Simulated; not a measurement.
The numbers below are computed, except where a source is named.
Task: Species: Th V. Configuration: [Rn]. Level of theory: Dirac Kohn-Sham, PBE, spin-unpolarised, spherical densities, point nucleus (a radial shooting solver on a logarithmic mesh with Libxc functionals).

Spin-orbit splittings of the eigenvalues, e(l+1/2) - e(l-1/2), with zeta = 2 splitting/(2l+1) and mean radii in bohr:

shell  occ.  splitting (eV)  zeta (eV)  <r> j=l-1/2  <r> j=l+1/2
2p        6               ?          ?      0.04745      0.05741
3p        6           786.8      524.5       0.1430       0.1610
3d       10           161.3      64.54       0.1390       0.1443
4p        6           202.8      135.2       0.3303       0.3663
4d       10           37.48      14.99       0.3643       0.3752
4f       14           9.556      2.730       0.3676       0.3731
5p        6           46.48      30.99       0.7285       0.8074
5d       10           6.851      2.740       0.9124       0.9406
6p        6           8.418      5.612        1.677        1.864

Estimate the 2p splitting.

Result: 3435 eV (zeta = 2290 eV).

The calculation behind this took 0.24 s of wall time on one thread (processor not recorded).
